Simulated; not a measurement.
Results of a calculation; reference values are marked as such.
Correlation energies from several functionals, in hartree. Species: Al2+ [Ne] 3s1; Hg [Hg]; Mo27+ [Ne] 3s2 3p3; Ca [Ar] 4s2; Mn [Ar] 3d5 4s2. Level of theory: non-relativistic Kohn-Sham, LDA (Slater exchange, Perdew-Wang correlation), spin-polarised, spherical densities, point nucleus (a radial shooting solver on a logarithmic mesh with Libxc functionals). Every spin shell is full or empty, so the densities are truly spherical. Functionals are evaluated on that one density, not self-consistently.

functional,Al2+,Hg,Mo27+,Ca,Mn
PW92,-0.87670,-8.3219,-1.6709,-1.5762,-2.0528
VWN5,-0.88121,-8.3557,-1.6776,-1.5832,-2.0628
Wigner,-0.54277,-4.3264,-0.75057,-1.0194,-1.2148
PBE,-0.39168,-4.9017,-0.64214,-0.77263,-1.0415
PBEsol,-0.46376,-5.4875,-0.76717,-0.89957,-1.2048
LYP,-0.44319,-4.3447,-0.73850,-0.83307,-1.0860
P86,-0.44032,-5.5091,-0.88971,-0.88832,-1.1910
PW91,-0.43377,-5.2567,-0.75980,-0.84569,-1.1370
AM05,-0.79050,-7.8405,-1.5214,-1.4320,-1.8798
TPSS,-0.39314,-4.9000,-0.64916,-0.77813,-1.0462
revTPSS,-0.40307,-4.9429,-0.65797,-0.79815,-1.0682
SCAN,-0.39009,-4.9460,-0.66154,-0.77392,-1.0591
r2SCAN,-0.39347,-4.9618,-0.66825,-0.78132,-1.0672
B95,-0.46197,-6.0736,-0.95123,-0.91091,-1.2338
Tao-Mo,-0.35390,-4.7922,-0.59923,-0.71602,-0.98199

Time and hardware: 5 timed runs behind this took 0.17 to 0.44 s of wall time each (median 0.21 s), on one thread (processor not recorded).
